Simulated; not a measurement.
All-electron atom: Ge31+ in 1s1. All-electron calculation, scalar-relativistic Kohn-Sham, BLYP, spin-polarised, spherical densities, point nucleus; open shells are filled with parallel spins first. Program: a radial shooting solver on a logarithmic mesh with Libxc functionals.

Normalised radial functions P(r) = r R(r), r in bohr:

r          1s up
0.002461  0.8896
0.002666  0.9553
0.002865  1.0181
0.003104  1.0920
0.003336  1.1625
0.003613  1.2454
0.003883  1.3242
0.004173  1.4071
0.004521  1.5041
0.004858  1.5958
0.005263  1.7027
0.005656  1.8033
0.006078  1.9080
0.006584  2.0292
0.007075  2.1423
0.007665  2.2723
0.008237  2.3927
0.008852  2.5162
0.009589  2.6562
0.01031   2.7841
0.01116   2.9277
0.012     3.0572
0.013     3.2004
0.01397   3.3274
0.01501   3.4514
0.01626   3.5841
0.01747   3.6973
0.01893   3.8144
0.02034   3.9099
0.02186   3.9943
0.02368   4.0728
0.02545   4.1277
0.02757   4.1688
0.02963   4.1860
0.03209   4.1809
0.03449   4.1530
0.03706   4.1018
0.04015   4.0165
0.04315   3.9138
0.04674   3.7709
0.05023   3.6172
0.05398   3.4410
0.05848   3.2213
0.06284   3.0048
0.06808   2.7475
0.07316   2.5049
0.07862   2.2563
0.08517   1.9785
0.09153   1.7320
0.09915   1.4676
0.1066    1.2427
0.1154    1.0119
0.124     0.8243
0.1333    0.6579
0.1444    0.4991
0.1552    0.3795
0.1681    0.2717
0.1807    0.1953

1s up: eigenvalue -13921.6 eV, 0 radial nodes, <r> = 0.0460 bohr, 90 % of the charge inside 0.0821 bohr.

Timing: the run behind this took 0.03 s (wall time) on one thread (processor not recorded).
